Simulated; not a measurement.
The structure below was handed to an optimiser as a first guess. C2H8Ge2 (intended: SMILES C=[CH][GeH2][GeH3]), H9 moved onto C1.

```xyz
12

C     -2.2810    -0.3571    -0.0177
C     -0.9583    -0.5131     0.0100
Ge     0.2107     1.0134    -0.0089
Ge     2.4840     0.2687     0.0511
H     -2.9311    -1.2258    -0.0067
H     -2.7231     0.6337    -0.0515
H     -0.5294    -1.5093     0.0436
H     -0.0319     1.8332    -1.3017
H     -2.1566    -0.4658     1.0900
H      2.7207    -0.5543     1.3430
H      3.4300     1.4965     0.0360
H      2.7659    -0.6202    -1.1870
```
Charge 0, spin multiplicity 1.

Question: Where does a relaxation with PBE0/def2-TZVP, restricted as run take it?

Answer: After 20 energy evaluations the energy has fallen by 48.6 kcal/mol and it keeps the bonding that the shown geometry already has, SMILES C/[CH]=[GeH]/[GeH3], which is not the intended one. The end point (Cs): minimum.

Final geometry:
```xyz
12

C     -2.4048    -0.3301     0.2177
C     -0.9236    -0.4517     0.3277
Ge     0.3029     0.5931    -0.4424
Ge     2.6539     0.2203    -0.1321
H     -2.8471    -1.2435    -0.1974
H     -2.7094     0.5044    -0.4172
H     -0.5481    -1.2645     0.9443
H     -0.1620     1.7592    -1.3252
H     -2.8640    -0.1841     1.2028
H      2.8343    -0.9954     0.7887
H      3.3217     1.4470     0.5105
H      3.3461    -0.0549    -1.4771
```

Another start of this set ends 12.1 kcal/mol lower at this level (the intended structure, SMILES C=[CH][GeH2][GeH3]; C1). Bonds are judged by distance (1.2 times the sum of covalent radii, 1.32 for bridging hydrogen, 1.5 where pieces are held stiffly; atoms across a flat four-ring of two O, N, S or halogen bridges, and doubly bridged s-block atoms, are not joined).
